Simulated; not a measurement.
Reactions of Cl$_{2}$GeH$_{4}$OSSi, SMILES `O[SiH](Cl)[S][GeH2][Cl]`.

Program: an electronic-structure code. Geometries: PBE0-D4/def2-TZVP. ΔE: electronic, gas phase. CCSD(T)/CBS is the MP2 limit (def2-TZVPP, def2-QZVPP) plus CCSD(T) − MP2 in def2-TZVPP, frozen cores. This one scheme is used for every species. Functionals use def2-TZVPP. For Br, Ge outer-core shells are correlated without core-valence functions, which leaves a few kJ/mol of doubt a bond. Scalar relativity is left out up to krypton. One conformer a species, not always the lowest.

| reaction | ωB97M-V (kJ/mol) | PBE-D4 (kJ/mol) | r2SCAN-D4 (kJ/mol) | CCSD(T)/CBS(def2) (kJ/mol) |
| --- | --- | --- | --- | --- |
| `O[SiH](Cl)[S][GeH2][Cl]` + `OC(F)(F)F` → `FC(F)(F)[O][GeH2][Cl]` + `O[SiH](S)Cl` | 20 | 30 | 22 | 23 |
| `O[SiH](Cl)[S][GeH2][Cl]` + BH₃ → `[BH2][GeH2][Cl]` + `O[SiH](S)Cl` | 62 | 56 | 59 | 61 |
| `O[SiH](Cl)[S][GeH2][Cl]` + `N[Si](F)(F)Cl` → `F[Si](F)(Cl)[NH][GeH2][Cl]` + `O[SiH](S)Cl` | 35 | 42 | 39 | 34 |
| `O[SiH](Cl)[S][GeH2][Cl]` + `F[Si](F)(Cl)[GeH3]` → `O[SiH](Cl)[GeH3]` + `F[Si](F)(Cl)[S][GeH2][Cl]` | 12 | 12 | 10 | 13 |
| `O[SiH](Cl)[S][GeH2][Cl]` + `N[SiH](O)F` → `O[Si@H](F)N[Si@H](O)Cl` + `[SH][GeH2][Cl]` | -14 | -4 | -11 | -11 |
| `O[SiH](Cl)[S][GeH2][Cl]` + `COC` → `CO[SiH](O)Cl` + `C[S][GeH2][Cl]` | -74 | -63 | -73 | -77 |
| `O[SiH](Cl)[S][GeH2][Cl]` + HBr → `O[SiH](Cl)Br` + `[SH][GeH2][Cl]` | -27 | -23 | -27 | -26 |
| `O[SiH](Cl)[S][GeH2][Cl]` + `C=O` → `O=C[SiH](O)Cl` + `[SH][GeH2][Cl]` | 83 | 82 | 83 | 87 |
| `O[SiH](Cl)[S][GeH2][Cl]` + `N[SiH](Cl)Cl` → `[Cl][GeH2][NH][SiH](Cl)Cl` + `O[SiH](S)Cl` | 36 | 43 | 39 | 33 |
| `O[SiH](Cl)[S][GeH2][Cl]` + `F[Si](F)(Cl)O[SiH2]Cl` → `O[SiH](Cl)O[Si](F)(F)Cl` + `Cl[SiH2][S][GeH2][Cl]` | -5 | -4 | -5 | -5 |

Largest T1 diagnostic: 0.015, for `C=O`.

Wall times of runs on species here (2 to 12 atoms): PBE-D4/def2-TZVPP single point (26 runs), 0.4 to 14 s each on 2 to 4 threads, plus one NVIDIA H100 GPU for 9 of the runs; PBE0-D4/def2-TZVP vibrational analysis (15 runs), 3.5 s to 2.3 min each on 2 to 4 threads, plus one NVIDIA H100 GPU for one of the runs. They ran on various AMD EPYC, Arm Neoverse and Intel Xeon processors (where recorded). Some hosts and some GPUs were shared with other jobs. The program was a development build.
